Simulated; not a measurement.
Results of a calculation; reference values are marked as such.
Species: Sg2+. Configuration: [Rn] 5f14 6d3 7s1. Level of theory: scalar-relativistic Kohn-Sham, r2SCAN, spin-polarised, spherical densities, finite nucleus; open shells are filled with parallel spins first (spin-orbit coupling, left out, can overturn this in heavy ions); meta-GGA in the generalised Kohn-Sham scheme; Fermi nuclear charge, rms radius 5.97 fm (estimated from 0.836 A^(1/3) + 0.57 fm) (a radial shooting solver on a logarithmic mesh with Libxc functionals).

Unscreened Slater integrals over Kohn-Sham orbitals (hartree). They are taken over the spin-up orbitals.

integral      value
F0(6d,6d)   0.44191
F2(6d,6d)   0.23522
F4(6d,6d)   0.15668
F0(6d,7s)   0.37867
G2(6d,7s)   0.14367
F0(6d,5f)   0.55344
F2(6d,5f)   0.16148
F4(6d,5f)  0.080382
G1(6d,5f)  0.066204
G3(6d,5f)  0.054866
G5(6d,5f)  0.042879
F0(6d,6p)   0.51364
F2(6d,6p)   0.24556
G1(6d,6p)   0.27101
G3(6d,6p)   0.16970
F0(7s,7s)   0.34415
F0(7s,5f)   0.43629
G3(7s,5f)  0.022723
F0(7s,6p)   0.41376
G1(7s,6p)  0.051222
F0(5f,5f)    1.0500
F2(5f,5f)   0.52784
F4(5f,5f)   0.34832
F6(5f,5f)   0.25735
F0(5f,6p)   0.76364
F2(5f,6p)   0.31410
G2(5f,6p)   0.17247
G4(5f,6p)   0.13229
F0(6p,6p)   0.65494
F2(6p,6p)   0.35815

Derived for the open shells (J is the average intra-shell exchange parameter used in DFT+U). 6d: Racah B = F2/49 - 5 F4/441 = 0.003024 hartree, C = 35 F4/441 = 0.01244 hartree, C/B = 4.11, F4/F2 = 0.666, J = (F2 + F4)/14 = 0.02799 hartree.

Timing: the calculation behind this took 0.42 s on one thread (processor not recorded).
